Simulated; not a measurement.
Consider the redistribution: `O[SiH2][SiH](O)[SiH3]` + `CS[SiH](Cl)Cl` → `O[SiH2]S[SiH](Cl)Cl` + `C[SiH](O)[SiH3]`.

Computed with an electronic-structure code on PBE0-D4/def2-TZVP structures; ΔE is electronic, products minus reactants. CBS: MP2 limit from def2 TZ/QZ plus the TZ coupled-cluster correction, frozen cores. One conformer a species, not always the lowest.

| species | CCSD/CBS(def2) energy (Eh) |
| --- | --- |
| `O[SiH2][SiH](O)[SiH3]` | -1022.44159 |
| `CS[SiH](Cl)Cl` | -1646.96309 |
| `O[SiH2]S[SiH](Cl)Cl` | -1973.23730 |
| `C[SiH](O)[SiH3]` | -696.22155 |

Q: Work out ΔE.

A: ΔE = (-1973.23730) + (-696.22155) − (-1022.44159) − (-1646.96309) = -0.05417 Eh = -142.2 kJ/mol. CCSD(T)/CBS gives -142.3 kJ/mol.

Largest T1 diagnostic among the species: 0.013.

The D4 term adds −3.0 kJ/mol with B3LYP and −1.6 kJ/mol with PBE0; it sums over pairs of atoms, weighted by their polarisabilities, and B3LYP, whose exchange is more repulsive, gets the larger term. From PBE to PBE0 (25 % exact exchange), in def2-TZVPP and without D4, ΔE moves by −6.8 kJ/mol.

B3LYP here is the variant with VWN-RPA as its local correlation; programs differ in this.

Wall times of runs on species here: PBE0-D4/def2-TZVP vibrational analysis (2 runs), 2.4 to 8.4 min each. They ran on 2 to 4 threads (processor not recorded). Development build of the program.
